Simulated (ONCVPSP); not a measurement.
## Pseudopotential generation for Yb: ONCV, PBE, non-relativistic.

Input for ONCVPSP 4.0.1:

```
# ATOM AND REFERENCE CONFIGURATION
# atsym  z   nc   nv     iexc    psfile
  Yb 70.00    9    5        4      upf
#
#   n    l    f
    1    0    2.00
    2    0    2.00
    2    1    6.00
    3    0    2.00
    3    1    6.00
    3    2   10.00
    4    0    2.00
    4    1    6.00
    4    2   10.00
    4    3   14.00
    5    0    2.00
    5    1    6.00
    6    0    1.00
    6    1    1.00
#
# PSEUDOPOTENTIAL AND OPTIMIZATION
# lmax
    3
#
#   l,   rc,      ep,       ncon, nbas, qcut
    0    2.25    0.00    4    8    5.20
    1    2.20    0.00    3    8    7.40
    2    2.00    0.34    4    8    4.10
    3    0.60    0.00    4    7   17.30
#
# LOCAL POTENTIAL
# lloc, lpopt,  rc(5),   dvloc0
    3    5    0.60    0.00
#
# VANDERBILT-KLEINMAN-BYLANDER PROJECTORs
# l, nproj, debl
    0    2    2.10
    1    2    3.80
    2    2    1.30
    3    0    2.20
#
# MODEL CORE CHARGE
# icmod, fcfact, rcfact
    3    4.25    1.30
#
# LOG DERIVATIVE ANALYSIS
# epsh1, epsh2, depsh
   -3.00    5.00    0.02
#
# OUTPUT GRID
# rlmax, drl
    6.00    0.01
#
# TEST CONFIGURATIONS
# ncnf
    4
# nvcnf
#   n    l    f
    5
    4    3   14.00
    5    0    2.00
    5    1    6.00
    6    0    2.00
    6    1    0.00
#
    5
    4    3   14.00
    5    0    2.00
    5    1    6.00
    6    0    1.00
    6    1    0.00
#
    5
    4    3   14.00
    5    0    2.00
    5    1    6.00
    6    0    0.00
    6    1    0.00
#
    5
    4    3   14.00
    5    0    1.00
    5    1    6.00
    6    0    2.00
    6    1    0.00
#
```

Command:

```bash
oncvpspnr.x < Yb.dat > Yb.out
```

The program printed (shortened: citation, most of the input echo, consistency checks and plot data are left out):

```
ONCVPSP  (Optimized Norm-Conservinng Vanderbilt PSeudopotential)
scalar-relativistic version 4.0.1

#   n    l    f        energy (Ha)
    1    0    2.00    -2.0857757E+03
    2    0    2.00    -3.3824074E+02
    2    1    6.00    -3.2331770E+02
    3    0    2.00    -7.5579593E+01
    3    1    6.00    -6.8767401E+01
    3    2   10.00    -5.6075412E+01
    4    0    2.00    -1.4397871E+01
    4    1    6.00    -1.1628222E+01
    4    2   10.00    -6.6273900E+00
    4    3   14.00    -3.2510149E-01
    5    0    2.00    -1.7272607E+00
    5    1    6.00    -1.0078763E+00
    6    0    1.00    -1.5684591E-01
    6    1    1.00    -6.8238012E-02

Reference configufation results
  iterations    34
  all-electron total energy (Ha)   -1.33951969D+04

Begin loop to  construct optimized pseudo wave functions
and semi-local pseudopoentials for all angular momenta

Calculating optimized projector #   1

 for l=   0

    Fraction of norm inside rc  0.964748
    Optimizing pswf for qcut=   5.19 a_B^-1,  ecut=  13.49 Ha
    Residual kinetic energy error=  5.36D-06 Ha

    Energy error per electron        Cutoff
         Ha          eV             Ha
         0.01000     0.27211        4.57
         0.00100     0.02721        8.93
         0.00010     0.00272       11.09
         0.00001     0.00027       13.42

Calculating optimized projector #   2

 for l=   0

    Fraction of norm inside rc  0.063391
    Optimizing pswf for qcut=   5.19 a_B^-1,  ecut=  13.49 Ha
    Residual kinetic energy error=  8.47D-06 Ha

    Energy error per electron        Cutoff
         Ha          eV             Ha
         0.01000     0.27211        2.49
         0.00100     0.02721        7.99
         0.00010     0.00272       10.84
         0.00001     0.00027       13.88

Calculating optimized projector #   1

 for l=   1

    Fraction of norm inside rc  0.895428
    Optimizing pswf for qcut=   7.41 a_B^-1,  ecut=  27.45 Ha
    Residual kinetic energy error=  9.08D-09 Ha

    Energy error per electron        Cutoff
         Ha          eV             Ha
         0.01000     0.27211        5.92
         0.00100     0.02721       10.16
         0.00010     0.00272       16.40
         0.00001     0.00027       19.78

Calculating optimized projector #   2

 for l=   1

    Fraction of norm inside rc  0.024996
    Optimizing pswf for qcut=   7.41 a_B^-1,  ecut=  27.45 Ha
    Residual kinetic energy error=  1.38D-09 Ha

    Energy error per electron        Cutoff
         Ha          eV             Ha
         0.01000     0.27211        3.69
         0.00100     0.02721        5.81
         0.00010     0.00272       12.56
         0.00001     0.00027       17.74

WARNING wellstate: moderately localized bound state found for n= 5 l=  2
WARNING scattering state with energy  0.05000000
WARNING will be used for the first projector

   Wellstate for l =  2  n =  6
     eigenvalue =   0.0500
     asymptotic potential =   0.5500
     half-point radius = 20.4551

   Wellstate for l =  2  n =  6
     eigenvalue =   1.3500
     asymptotic potential =   1.8500
     half-point radius =  3.1823

Calculating optimized projector #   1

 for l=   2

    Fraction of norm inside rc  0.065653
    Optimizing pswf for qcut=   4.10 a_B^-1,  ecut=   8.39 Ha
    Residual kinetic energy error=  6.20D-04 Ha

    Energy error per electron        Cutoff
         Ha          eV             Ha
         0.01000     0.27211        4.86
         0.00100     0.02721        7.81
         0.00010     0.00272       17.02
         0.00001     0.00027       52.61

Calculating optimized projector #   2

 for l=   2

    Fraction of norm inside rc  0.249505
    Optimizing pswf for qcut=   4.10 a_B^-1,  ecut=   8.39 Ha
    Residual kinetic energy error=  1.06D-02 Ha

    Energy error per electron        Cutoff
         Ha          eV             Ha
         0.01000     0.27211        8.48
         0.00100     0.02721       12.33
         0.00010     0.00272       33.30
         0.00001     0.00027       73.55

Calculating optimized projector #   1

 for l=   3

    Fraction of norm inside rc  0.457764
    Optimizing pswf for qcut=  17.32 a_B^-1,  ecut= 150.06 Ha
    Residual kinetic energy error=  2.80D-01 Ha

    Energy error per electron        Cutoff
         Ha          eV             Ha
         0.01000     0.27211      514.88
         0.00100     0.02721      593.26
         0.00010     0.00272      852.59

Construct Vanderbilt / Kleinmman-Bylander projectors

B matrix Hermiticity error, ll=   0
   1   2    5.5164E-09

  Orthonormal projector coefficients  4.7265E+01  1.1837E+00

B matrix Hermiticity error, ll=   1
   1   2    1.8797E-09

  Orthonormal projector coefficients  2.4566E+01  7.9624E-01

B matrix Hermiticity error, ll=   2
   1   2    8.4369E-09

  Orthonormal projector coefficients  1.9882E+01  2.8575E+00

Model core correction analysis
  based on d2Exc/dn_idn_j

d2excae - all-electron derivatives

   -2.083002D-02   -9.821684D-03   -7.776248D-03   -8.192004D-04
   -3.622061D-04
   -9.821513D-03   -2.570878D-02   -2.358257D-02   -1.643250D-03
   -7.644372D-04
   -7.776099D-03   -2.358251D-02   -2.361604D-02   -2.678668D-03
   -9.056056D-04
   -8.190808D-04   -1.642521D-03   -2.677423D-03   -2.816843D-02
   -2.188614D-02
   -3.621777D-04   -7.643249D-04   -9.053574D-04   -2.187134D-02
   -2.545698D-02

d2excps - pseudofunction derivatives with no core correction

   -4.050551D-02   -1.637197D-02   -1.013130D-02   -1.277714D-03
   -4.842193D-04
   -1.637198D-02   -2.263521D-02   -2.191010D-02   -1.540191D-03
   -7.200032D-04
   -1.013118D-02   -2.190992D-02   -2.358239D-02   -2.605904D-03
   -9.114875D-04
   -1.277607D-03   -1.539471D-03   -2.604657D-03   -2.816404D-02
   -2.188329D-02
   -4.841939D-04   -7.198870D-04   -9.112403D-04   -2.186849D-02
   -2.545758D-02

rms 2nd derivative error    4.470173E-03

rmatch, rhocmatch    0.7603   28.1120

Teter function model core charge with specified parameters

d2excps - pseudofunction derivatives with core correction

   -3.052642D-02   -1.331056D-02   -8.933488D-03   -1.039146D-03
   -4.175501D-04
   -1.331048D-02   -2.122029D-02   -2.105422D-02   -1.434251D-03
   -6.718551D-04
   -8.933348D-03   -2.105404D-02   -2.307400D-02   -2.540892D-03
   -8.820982D-04
   -1.039029D-03   -1.433513D-03   -2.539645D-03   -2.815563D-02
   -2.187949D-02
   -4.175224D-04   -6.717358D-04   -8.818489D-04   -2.186470D-02
   -2.545582D-02

rms 2nd derivative error    2.486093E-03

Pseudoatom total energy -249.309312

Diagnostic tests using Vanderbilt-Kleinman-Bylander pseudopotentials
  1 or more projectors used as specified by nproj input data

   l    rcore       rmatch      e in        delta e   norm test  slope test

   0   2.2583807   2.3269500  -1.7272607   0.0000001   1.0000003   1.0000003
   0   2.2583807   2.3269500  -0.1568459   0.0000000   1.0000000   1.0000000

   1   2.2049829   2.2719310  -1.0078763  -0.0000004   0.9999997   0.9999994
   1   2.2049829   2.2719310  -0.0682380   0.0000000   1.0000009   1.0000000

   2   2.0037223   2.0645597   0.0500000  -0.0000000   1.0000000   1.0000000
   2   2.0037223   2.0645597   1.3500000   0.0000001   0.9999999   0.9999999

   3   0.6020650   0.6203450  -0.3251015  -0.0000002   1.0000000   0.9999998

 Testing for bound ghosts
   n   l    E NL Schr. Eq   E Basis Diag.   E Cutoff

       0                      -87.143946     51.91  WARNING - GHOST(-)
       0                      -12.320785     51.91  WARNING - GHOST(-)
   1   0       -1.727261       -1.690752     51.91
   2   0       -0.156846       -0.125148     51.91

       1                      -35.221501     62.51  WARNING - GHOST(-)
   2   1       -1.007877       -1.002894     62.51
   3   1       -0.068238        0.010878     62.51

       2                       -6.091343     85.67  WARNING - GHOST(-)
   3   2       -0.086222       -0.067480     85.67

 Testing for highly-localized positive-energy ghosts
       l    <radius>/rc     E Basis Diag.   E Cutoff

       1        0.289151        1.336313     62.51  WARNING - GHOST(+)

Test configuration 0

   n   l     f        eae           eps        diff
   1   0  2.0000-2085.77565907
   2   0  2.0000 -338.24073702
   2   1  6.0000 -323.31770199
   3   0  2.0000  -75.57959313
   3   1  6.0000  -68.76740136
   3   2 10.0000  -56.07541245
   4   0  2.0000  -14.39787143
   4   1  6.0000  -11.62822201
   4   2 10.0000   -6.62738999
   4   3 14.0000   -0.32510149   -0.32510164   -1.52D-07
   5   0  2.0000   -1.72726073   -1.72726063    1.02D-07
   5   1  6.0000   -1.00787628   -1.00787669   -4.17D-07
   6   0  1.0000   -0.15684591   -0.15684591    0.00D+00
   6   1  1.0000   -0.06823801   -0.06823799    1.79D-08

    Total energies and differences
      AE_ref= -1.33951969D+04  AE_tst= -1.33951969D+04  dif=  0.00D+00
      PS_ref= -2.49309312D+02  PS_tst= -2.49309312D+02  dif=  7.96D-13
      PSP excitation error= -7.96D-13

Test configuration 1

   n   l     f        eae           eps        diff
   1   0  2.0000-2085.72773108
   2   0  2.0000 -338.19307098
   2   1  6.0000 -323.27001116
   3   0  2.0000  -75.53221442
   3   1  6.0000  -68.72001027
   3   2 10.0000  -56.02797862
   4   0  2.0000  -14.35022372
   4   1  6.0000  -11.58055668
   4   2 10.0000   -6.57968729
   4   3 14.0000   -0.27735086   -0.27682202    5.29D-04
   5   0  2.0000   -1.67892289   -1.67903865   -1.16D-04
   5   1  6.0000   -0.96020393   -0.96033129   -1.27D-04
   6   0  2.0000   -0.13245979   -0.13246356   -3.76D-06

    Total energies and differences
      AE_ref= -1.33951969D+04  AE_tst= -1.33952834D+04  dif= -8.65D-02
      PS_ref= -2.49309312D+02  PS_tst= -2.49395747D+02  dif= -8.64D-02
      PSP excitation error= -4.03D-05

Test configuration 2

   n   l     f        eae           eps        diff
   1   0  2.0000-2085.96423785
   2   0  2.0000 -338.42889830
   2   1  6.0000 -323.50594595
   3   0  2.0000  -75.76735691
   3   1  6.0000  -68.95518474
   3   2 10.0000  -56.26323384
   4   0  2.0000  -14.58574819
   4   1  6.0000  -11.81611443
   4   2 10.0000   -6.81530792
   4   3 14.0000   -0.51296750   -0.51278712    1.80D-04
   5   0  2.0000   -1.91498703   -1.91505034   -6.33D-05
   5   1  6.0000   -1.19536536   -1.19545557   -9.02D-05
   6   0  1.0000   -0.31366909   -0.31366985   -7.58D-07

    Total energies and differences
      AE_ref= -1.33951969D+04  AE_tst= -1.33950622D+04  dif=  1.35D-01
      PS_ref= -2.49309312D+02  PS_tst= -2.49174644D+02  dif=  1.35D-01
      PSP excitation error=  4.73D-05

Test configuration 3

   n   l     f        eae           eps        diff
   1   0  2.0000-2086.24392610
   2   0  2.0000 -338.70728172
   2   1  6.0000 -323.78452753
   3   0  2.0000  -76.04445404
   3   1  6.0000  -69.23234120
   3   2 10.0000  -56.54054194
   4   0  2.0000  -14.86358377
   4   1  6.0000  -12.09401177
   4   2 10.0000   -7.09332213
   4   3 14.0000   -0.79089636   -0.79143737   -5.41D-04
   5   0  2.0000   -2.19337040   -2.19331084    5.96D-05
   5   1  6.0000   -1.47152004   -1.47151496    5.08D-06

    Total energies and differences
      AE_ref= -1.33951969D+04  AE_tst= -1.33946483D+04  dif=  5.49D-01
      PS_ref= -2.49309312D+02  PS_tst= -2.48760850D+02  dif=  5.48D-01
      PSP excitation error=  9.53D-05

Test configuration 4

   n   l     f        eae           eps        diff
   1   0  2.0000-2086.23017515
   2   0  2.0000 -338.68209124
   2   1  6.0000 -323.76108531
   3   0  2.0000  -76.00864723
   3   1  6.0000  -69.19699536
   3   2 10.0000  -56.50634159
   4   0  2.0000  -14.83599871
   4   1  6.0000  -12.06694982
   4   2 10.0000   -7.06700157
   4   3 14.0000   -0.75904875   -0.77018505   -1.11D-02
   5   0  1.0000   -2.13624755   -2.14224080   -5.99D-03
   5   1  6.0000   -1.39771034   -1.40044747   -2.74D-03
   6   0  2.0000   -0.37551374   -0.37562254   -1.09D-04

    Total energies and differences
      AE_ref= -1.33951969D+04  AE_tst= -1.33933808D+04  dif=  1.82D+00
      PS_ref= -2.49309312D+02  PS_tst= -2.47490605D+02  dif=  1.82D+00
      PSP excitation error= -2.58D-03
```

oncvpspnr.x prints “scalar-relativistic version” in its banner although the run is non-relativistic.

Note: ghosts flagged at negative energy: s at -2371.3 eV, s at -335.3 eV, p at -958.4 eV, d at -165.8 eV; GHOST(+) flagged for p at 36.4 eV. A true bound ghost makes a file unfit for plane-wave use.

The run took about 5.6 s on one core of a shared server CPU.
